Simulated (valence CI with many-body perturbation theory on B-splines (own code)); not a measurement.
## Ds XCVII in three bases

Calculated by relativistic CI+MBPT: four valence electrons over a frozen Dirac-Fock core [Ne], a basis of 9 s, 9 p, 8 d, 6 f, 3 g, 1 h functions for each j, with the one-electron correlation potential Σ1 (screened to all orders), the two-electron term Σ2, the three-electron term Σ3, Breit, model QED; selected single and double excitations, second order for the rest, scaled by the run's own slope (own B-spline code, finite nucleus).

The last digits are not significant, and no measured levels were compared; by estimate large intervals hold to a few tenths of a per cent, small ones and those within an open d or f shell to about a per cent.

The reference run has the lowest level (3s^2 3p1/2^2) J=0 and an ionisation energy of 18378.8 eV. Its largest variational space holds 20000 state functions.

Levels are named by their leading jj configuration (3d3/2^4 stands for four electrons in 3d with j = 3/2), which in mixed levels can hold well under half, so a name can repeat and another be missing.

Changed runs:
A. basis 6 s, 6 p, 5 d, 3 f, 1 g
B. basis 5 s, 5 p, 4 d, 2 f

Excitation energies of the reference run in × 10³ cm⁻¹, and shifts in cm⁻¹:

```tsv
Level	Reference	A	B
(3s^2 3p1/2 3p3/2) J=1	21688	+28	-299
(3s^2 3p1/2 3p3/2) J=2	21790	+180	+161
(3s 3p1/2^2 3p3/2) J=2	24313	+18	-371
(3s 3p1/2^2 3p3/2) J=1	24588	+89	-76
(3s^2 3p1/2 3d3/2) J=2	24627	+271	+307
(3s^2 3p1/2 3d3/2) J=1	25375	+491	+1343
(3s 3p1/2^2 3d3/2) J=1	27327	+139	-57
(3s 3p1/2^2 3d3/2) J=2	27437	+273	+427
(3s^2 3p1/2 3d5/2) J=2	28953	+323	+542
(3s^2 3p1/2 3d5/2) J=3	28992	+488	+1050
(3s 3p1/2^2 3d5/2) J=3	31590	+293	+310
(3s 3p1/2^2 3d5/2) J=2	31799	+467	+1048
Ionisation energy (eV)	18378.8	-0.015	-0.13
```

Run times: 3 timed runs behind this took 8.3 to 24 s of wall time each, on one thread of Arm Neoverse V2. The hosts were shared with other jobs, which can slow a run.
